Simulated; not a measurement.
Results of a calculation; reference values are marked as such.
All-electron atom: Ca9+ in [Ne] 3s1 (the NIST ground configuration).

Code: a radial shooting solver on a logarithmic mesh with Libxc functionals. Model: non-relativistic Kohn-Sham, PBE, spin-polarised, spherical densities, point nucleus; open shells are filled with parallel spins first.

Energy parts (eV):
| part | energy |
|---|---|
| total | -17641.193 |
| kinetic | 17630.233 |
| electron-nucleus | -39482.396 |
| Hartree | 5043.028 |
| exchange-correlation | -832.058 |

Orbitals (lengths in bohr, moments of r in powers of bohr; <r^-3> diverges for s and p1/2; r(90%) holds 90 % of the orbital's charge):
orbital  occ.  eigenvalue (eV)  r(90%)  <r^-3>     <r^2>
1s up       1        -4133.982   0.138       -  0.008028
1s down     1        -4133.475   0.138       -  0.008029
2s up       1        -602.7717   0.563       -    0.1554
2s down     1        -601.9619   0.562       -    0.1550
2p up       3        -528.2977   0.532   188.2    0.1289
2p down     3        -527.5582   0.531   188.5    0.1285
3s up       1        -201.4331    1.43       -     1.091
3s down     0        -196.4125    1.42       -     1.076

The highest occupied level is 3s up at -201.43 eV. Spin moment in Bohr magnetons: 1. The spin density at the nucleus is 39.41 e/bohr^3 (1s 0.38, 2s -0.19, 3s 39.23), a Fermi contact field of 2.07e+03 T. Virial ratio -V/T = 2.00062. Summed over all electrons, <r^2> = 2.189 bohr^2, which gives a Langevin (diamagnetic) susceptibility term of -1.73 x 10^-6 cm^3/mol.

The calculation behind this needed 0.08 s on one thread (processor not recorded).
